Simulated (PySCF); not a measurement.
Several molecules and their computed UV-vis stick spectra, shuffled. Method: PySCF, TDDFT CAM-B3LYP/def2-SVPD, vertical, gas phase, core orbitals frozen in the response. Geometries: GFN2-xTB; one conformer of each isolated species. Triplets are in the Tamm–Dancoff approximation.

A. `C[Si@H](O)C(F)(F)F`
B. `C=C(C)[C@@H]1CO[SiH2]1`
C. `[C@H](C(C#N)C#N)(Cl)C[SiH3]`
D. `C=C1[C@@H](O)[C@H]1[SiH2]C`
E. `F[SiH2]OCC(F)F`

Lowest singlet levels (six at most, fewer where fewer were computed) with oscillator strengths:

1. 7.20 eV (f 0.000); 7.34 eV (f 0.004); 7.64 eV (f 0.004); 7.77 eV (f 0.001); 8.05 eV (f 0.002); 8.06 eV (f 0.006); T1 6.38 eV
2. 6.11 eV (f 0.019); 6.84 eV (f 0.024); 6.92 eV (f 0.302); 7.10 eV (f 0.066); 7.27 eV (f 0.062); 7.65 eV (f 0.076); T1 4.37 eV
3. 5.66 eV (f 0.046); 6.39 eV (f 0.001); 6.55 eV (f 0.066); 6.70 eV (f 0.339); 7.22 eV (f 0.019); 7.31 eV (f 0.015); T1 4.17 eV
4. 7.67 eV (f 0.010); 8.24 eV (f 0.011); 8.64 eV (f 0.070); 8.95 eV (f 0.009); 9.15 eV (f 0.026); 9.27 eV (f 0.005); T1 7.30 eV
5. 8.24 eV (f 0.016); 8.36 eV (f 0.014); 8.74 eV (f 0.011); 8.95 eV (f 0.056); 9.26 eV (f 0.015); 9.38 eV (f 0.004); T1 7.81 eV

Task: Match each spectrum to its molecule.

Result: 1 = C, 2 = D, 3 = B, 4 = A, 5 = E.
- A: S1 at 7.67 eV, HOMO→LUMO (82%); Löwdin shares by element: HOMO carbon 34%, oxygen 21%, silicon 16% (atoms not listed hold the other 29%); LUMO oxygen 27%, silicon 25%, hydrogen 15% or more, carbon 7% or more (atoms not listed hold the other 25%); HOMO -10.38 and LUMO 0.58 eV.
- B: S1 at 5.66 eV, HOMO→LUMO (94%); Löwdin shares by element: HOMO carbon 69% or more, silicon 8% (atoms not listed hold the other 23%); LUMO silicon 36%, hydrogen 22% or more, oxygen 13% (atoms not listed hold the other 28%); HOMO -8.05 and LUMO 0.53 eV.
- C: S1 at 7.20 eV, HOMO→LUMO (64%), HOMO→LUMO+2 (10%); Löwdin shares by element: HOMO chlorine 67%, carbon 17% or more, silicon 5%; LUMO carbon 24% or more, chlorine 24%, nitrogen 14% or more (atoms not listed hold the other 38%); HOMO -10.77 and LUMO 0.14 eV.
- D: S1 at 6.11 eV, HOMO-1→LUMO (52%), HOMO→LUMO (26%), HOMO-1→LUMO+1 (9%); Löwdin shares by element: HOMO carbon 69% or more, silicon 7% (atoms not listed hold the other 23%); LUMO carbon 44% or more, oxygen 12% (atoms not listed hold the other 44%); HOMO -8.76 and LUMO 0.75 eV.
- E: S1 at 8.24 eV, HOMO→LUMO (70%), HOMO→LUMO+1 (19%); Löwdin shares by element: HOMO oxygen 48%, silicon 12%, carbon 12% or more, hydrogen 9% or more (atoms not listed hold the other 18%); LUMO silicon 40%, fluorine 10% or more, hydrogen 10% or more, oxygen 9% (atoms not listed hold the other 30%); HOMO -10.71 and LUMO 0.99 eV.

Without π bonds the low states are Rydberg-like; a valence basis with one diffuse set may place them up to an eV too high.

Timing: 5 timed runs behind this (TDDFT CAM-B3LYP/def2-SVPD; inputs of 12 to 17 atoms) needed 71 s to 2.7 min of wall time each (median 94 s), on one thread of Arm Neoverse N1. The hosts were shared, so the times are rough.
